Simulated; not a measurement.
Reaction (SMILES): [Hg].[Hg] → [Hg][Hg+] + e-
Structures are relaxed separately at B3LYP-D3(BJ)/def2-TZVP. Frequencies are from the program. [Hg][Hg+]: The spin state was set by rule; other spins were not relaxed.

Quantity: adiabatic ionisation energy (0 K, with B3LYP-D3(BJ) harmonic zero-point energies), in eV. Valence correlation only, unless marked. UHF or UKS for open shells. Spin-orbit coupling is left out. The frozen core is the preceding noble-gas configuration, with the filled d and f shells of earlier blocks. In def2 rows, elements after Kr have scalar-relativistic effective core potentials. CBS(X,Y): correlation extrapolated as X^-3; Hartree-Fock from the larger set.

| level | program | adiabatic ionisation energy (eV) |
|---|---|---|
| PBE/def2-TZVPD | unnamed code | 8.74 |
| PBE0/def2-SVP | unnamed code | 8.66 |
| PBE0-D4/def2-TZVPD | unnamed code + dftd4 | 8.57 |
| HSE06/def2-TZVPD | unnamed code | 8.56 |
| CAM-B3LYP-D3(BJ)/def2-TZVPD | unnamed code + dftd3 | 8.72 |
| CAM-B3LYP/def2-TZVPD | unnamed code | 8.72 |
| CCSD(T)/CBS(def2-TZVPPD,def2-QZVPPD) | unnamed code | 8.87 |
